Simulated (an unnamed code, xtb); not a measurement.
## Relative energy of two structures of C2H9AlN2

We compare a, a singlet given by its coordinates, with b, a singlet given by its coordinates. Both are isolated molecules in the gas phase, relaxed with r2SCAN-D4/def2-SVP.

a (Å):

```xyz
14

C    -3.2789    0.4348    0.8331
C     0.0860    0.1050    1.2325
Al   -1.4560    0.7793    0.1892
N     1.4294   -0.0451    0.7917
N    -0.2398    1.6024    1.5450
H    -3.3041    0.1161    1.8896
H    -3.7743   -0.3615    0.2501
H    -3.9229    1.3275    0.7454
H    -1.1427    1.3985   -1.2485
H    -0.1656   -0.4472    2.1558
H     1.5134   -0.5718   -0.0721
H     2.0703   -0.4317    1.4824
H    -0.3866    1.8258    2.5307
H     0.5303    2.1729    1.1870
```

Close contacts (Å): C1–Al3 1.96, C2–Al3 1.98, C2–N4 1.42, C2–N5 1.56, Al3–N5 2.00, C1–H6 1.10, C1–H7 1.10, C1–H8 1.10, C2–H10 1.10, Al3–H9 1.60, N4–H11 1.02, N4–H12 1.02, N5–H13 1.02, N5–H14 1.02.

b (Å):

```xyz
14

C    -1.3017   -0.5388    0.4349
C     2.0945   -0.5148    0.3083
Al    0.4080    0.3251    0.8451
N    -1.0597    0.4832   -0.6709
N     1.8613   -0.9085    1.7632
H    -0.8350    0.0378   -1.5599
H    -1.8339    1.1282   -0.8321
H    -1.4909   -1.5452    0.0310
H    -2.1784   -0.2288    1.0226
H     0.4270    1.7155    1.6176
H     2.9846    0.1290    0.2504
H     2.2574   -1.3935   -0.3345
H     1.6182   -1.8939    1.8579
H     2.6465   -0.7197    2.3869
```

Close contacts (Å): C1–Al3 1.96, C1–N4 1.53, C2–Al3 1.96, C2–N5 1.53, Al3–N4 2.12, Al3–N5 2.12, C1–H8 1.10, C1–H9 1.10, C2–H11 1.10, C2–H12 1.10, Al3–H10 1.59, N4–H6 1.02, N4–H7 1.02, N5–H13 1.02, N5–H14 1.02.

**Question.** Which of the two would you expect CCSD(T)/def2-SVP + ΔMP2/def2-TZVPP electronic energies to favour?

**Answer.** Structure a; the calculation gives E(b) − E(a) = +40.0 kJ/mol.

How the difference moves with the method:

```json
{"level": "GFN2-xTB", "geometry": "GFN2-xTB", "E(b) − E(a) (kJ/mol)": "+13.8", "departure from the last row (kJ/mol)": "−26.2", "job, with rough time for the two": "optimisation"}
{"level": "HF/STO-3G", "geometry": "GFN2-xTB", "E(b) − E(a) (kJ/mol)": "+53.7", "departure from the last row (kJ/mol)": "+13.7", "job, with rough time for the two": "single point, 0.28 s"}
{"level": "r2SCAN-D4/def2-SVP//GFN2-xTB", "geometry": "GFN2-xTB", "E(b) − E(a) (kJ/mol)": "+36.1", "departure from the last row (kJ/mol)": "−3.9", "job, with rough time for the two": "single point, 2.4 s"}
{"level": "r2SCAN-D4/def2-SVP", "geometry": "r2SCAN-D4/def2-SVP", "E(b) − E(a) (kJ/mol)": "+45.1", "departure from the last row (kJ/mol)": "+5.2", "job, with rough time for the two": "optimisation, 44 s"}
{"level": "HF/def2-SVP", "geometry": "r2SCAN-D4/def2-SVP", "E(b) − E(a) (kJ/mol)": "+44.8", "departure from the last row (kJ/mol)": "+4.8", "job, with rough time for the two": "part of the CCSD(T) run"}
{"level": "MP2/def2-SVP", "geometry": "r2SCAN-D4/def2-SVP", "E(b) − E(a) (kJ/mol)": "+40.5", "departure from the last row (kJ/mol)": "+0.5", "job, with rough time for the two": "part of the CCSD(T) run"}
{"level": "CCSD(T)/def2-SVP", "geometry": "r2SCAN-D4/def2-SVP", "E(b) − E(a) (kJ/mol)": "+39.3", "departure from the last row (kJ/mol)": "−0.6", "job, with rough time for the two": "single point"}
{"level": "CCSD(T)/def2-SVP + ΔMP2/def2-TZVPP", "geometry": "r2SCAN-D4/def2-SVP", "E(b) − E(a) (kJ/mol)": "+40.0", "departure from the last row (kJ/mol)": "", "job, with rough time for the two": "single point, 21 s"}
```

The levels shown agree on the order. The largest departure from CCSD(T)/def2-SVP + ΔMP2/def2-TZVPP is that of GFN2-xTB, 26.2 kJ/mol. The last row adds to CCSD(T) the change of the MP2 difference between the two basis sets, here +0.6 kJ/mol.

With thermal terms from frequencies at re-optimised GFN2-xTB minima (ideal gas, soft modes damped towards free rotors, one conformer each, 298.15 K, 1 atm): the zero-point term adds +4.6 kJ/mol; ΔH is +42.7 and ΔG +49.5 kJ/mol.

The correlated steps freeze 9 core orbitals. Programs: unnamed code, xtb 6.7.1; the last row on 2 threads of Intel(R) Xeon(R) 6975P-C (Granite Rapids) on a shared host.
